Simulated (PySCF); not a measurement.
Compound: C4H10Si.
Cartesian coordinates in Å at the PBE0-D3(BJ)/def2-SVP level; atoms count from 1:
```
atom  x, y, z in Å
C1    -1.4837    1.4645    0.6334
C2    -0.9089    0.3619    0.1321
C3    -1.5825   -0.4816   -0.9138
Si4    0.7923   -0.1655    0.7417
C5     2.0158   -0.2964   -0.6817
H6    -0.9934    2.0798    1.3945
H7    -2.4752    1.7979    0.3006
H8    -1.6939   -1.5252   -0.5741
H9    -0.9863   -0.5189   -1.8412
H10   -2.5822   -0.0975   -1.1699
H11    0.6860   -1.5047    1.4090
H12    1.2670    0.8304    1.7525
H13    2.1018    0.6644   -1.2120
H14    3.0148   -0.5780   -0.3147
H15    1.6952   -1.0611   -1.4061
```

All values: wB97X-D/def2-SVPD (PySCF, non-relativistic), on one gas-phase PBE0-D3(BJ)/def2-SVP geometry that isn't relaxed in the solvent. The solvent is an IEF-PCM continuum (cavity from Bondi-type radii × 1.2), and excitations are vertical TDDFT with non-equilibrium linear response and a frozen core. Only the electrostatic response of the medium enters.

Gas-phase singlets (H = HOMO, L = LUMO):

```json
{"state": "S1", "E (eV)": "6.777", "λ (nm)": "183", "f": "0.003", "leading configurations": "H-1→L 91%"}
{"state": "S2", "E (eV)": "7.015", "λ (nm)": "177", "f": "0.421", "leading configurations": "H→L 94%"}
{"state": "S3", "E (eV)": "7.398", "λ (nm)": "168", "f": "0.012", "leading configurations": "H→L+1 71%, H→L+2 20%"}
{"state": "S4", "E (eV)": "7.935", "λ (nm)": "156", "f": "0.009", "leading configurations": "H→L+2 61%, H→L+1 18%"}
{"state": "S5", "E (eV)": "8.268", "λ (nm)": "150", "f": "0.014", "leading configurations": "H-2→L 79%, H-3→L 10%"}
```

Question: Give the list for chloroform (ε = 4.711), n² = 2.09.

Answer: 
| state | E (eV) | λ (nm) | f | leading configurations | change by rank (eV) |
| --- | --- | --- | --- | --- | --- |
| S1 | 6.731 | 184 | 0.004 | H-1→L 92% | -0.046 |
| S2 | 6.834 | 181 | 0.542 | H→L 94% | -0.181 |
| S3 | 7.388 | 168 | 0.018 | H→L+1 70%, H→L+2 18% | -0.010 |
| S4 | 7.940 | 156 | 0.015 | H→L+2 63%, H→L+1 17% | +0.005 |
| S5 | 8.255 | 150 | 0.024 | H-2→L 68%, H-3→L 20% | -0.013 |

Question: Give the list for tetrahydrofuran (ε = 7.426), n² = 1.97.

Answer: 
```
state  E (eV)  λ (nm)      f  leading configurations  change by rank (eV)
   S1   6.725     184  0.004               H-1→L 92%               -0.052
   S2   6.846     181  0.533                 H→L 94%               -0.169
   S3   7.394     168  0.018    H→L+1 70%, H→L+2 18%               -0.004
   S4   7.946     156  0.015    H→L+2 64%, H→L+1 16%               +0.011
   S5   8.255     150  0.023    H-2→L 68%, H-3→L 21%               -0.013
```

Question: The ground-state energy changes by -0.056 eV from gas to tetrahydrofuran. By how much does the total energy of gas-phase S2 change?

Answer: E(S2) = E(S0) + excitation energy, so it changes by -0.056 − 0.169 = -0.225 eV: it is lowered more than the ground state, which is what a red shift means. This is the vertical state, with the slow part of the continuum still set for S0.

Question: How do the frontier levels move from gas to tetrahydrofuran?

Answer: 
| orbital | gas (eV) | solvent (eV) | change (eV) | Löwdin shares, gas | Löwdin shares, solvent |
| --- | --- | --- | --- | --- | --- |
| LUMO+2 | 2.67 | 2.72 | +0.05 | C5 17 %, Si4 14 %, C1 13 %, H12 8 % | C5 19 %, Si4 17 %, C1 11 %, H12 8 % |
| LUMO+1 | 2.21 | 2.31 | +0.10 | Si4 22 %, C3 14 %, C1 11 %, C5 10 % | Si4 26 %, C1 12 %, C3 12 %, C5 8 % |
| LUMO | 1.64 | 1.67 | +0.03 | C1 32 %, C2 28 %, Si4 11 %, H7 6 % | C1 32 %, C2 28 %, Si4 11 %, H7 6 % |
| HOMO | -9.28 | -9.26 | +0.02 | C1 36 %, C2 33 %, C3 7 %, Si4 5 % | C1 36 %, C2 33 %, C3 8 %, Si4 5 % |
| HOMO-1 | -10.31 | -10.24 | +0.07 | C2 30 %, Si4 20 %, C1 11 %, C3 10 % | C2 30 %, Si4 20 %, C1 11 %, C3 10 % |
| HOMO-2 | -11.02 | -10.96 | +0.06 | Si4 31 %, H12 27 %, C5 23 %, H15 6 % | C5 29 %, Si4 29 %, H12 21 %, H15 6 % |
| HOMO-3 | -11.12 | -11.09 | +0.03 | Si4 31 %, H11 26 %, C5 19 %, H13 6 % | Si4 32 %, H11 26 %, C5 13 %, H12 11 % |

The HOMO–LUMO gap goes from 10.92 to 10.93 eV.

The run took about 60 s of CPU time (one thread, shared machine). This is the whole response run at wB97X-D/def2-SVPD in tetrahydrofuran, SCF included.

The pairwise dispersion term of wB97X-D wasn't added to the energies; at a given geometry it leaves orbitals and properties as they are.
